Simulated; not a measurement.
Consider the ligand exchange at the Si–O bond: `CO[SiH](F)O[SiH3]` + `[NH2][AlH][Cl]` → `[SiH3][NH][AlH][Cl]` + `CO[SiH](O)F`.

Isolated molecules relaxed with PBE0-D4/def2-TZVP; ΔE leaves out vibrations. CCSD(T)/CBS adds triple-zeta CCSD(T) − MP2 to the extrapolated MP2 energy (def2 sets, frozen cores). One conformer a species, not always the lowest.

```
              species  HF/def2-QZVPP energy (Eh)
  `CO[SiH](F)O[SiH3]`                 -869.38322
     `[NH2][AlH][Cl]`                 -757.79835
`[SiH3][NH][AlH][Cl]`                -1047.93825
        `CO[SiH](O)F`                 -579.21722
```

(1) Work out ΔE.

Largest T1 diagnostic among the species: 0.011.

Answers

(1) ΔE = (-1047.93825) + (-579.21722) − (-869.38322) − (-757.79835) = 0.02610 Eh = +0.71 eV. CCSD(T)/CBS gives +0.55 eV.

In def2-TZVPP, CCSD(T) changes the Hartree–Fock value by −0.15 eV (the triples alone add −0.03 eV) and MP2 changes it by −0.16 eV.

Wall times of runs on species here: PBE0-D4/def2-TZVP vibrational analysis (3 runs), 23 s to 3.2 min each. They ran on 2 to 4 threads of Arm Neoverse V1 (where recorded). Some shared hosts; development build.
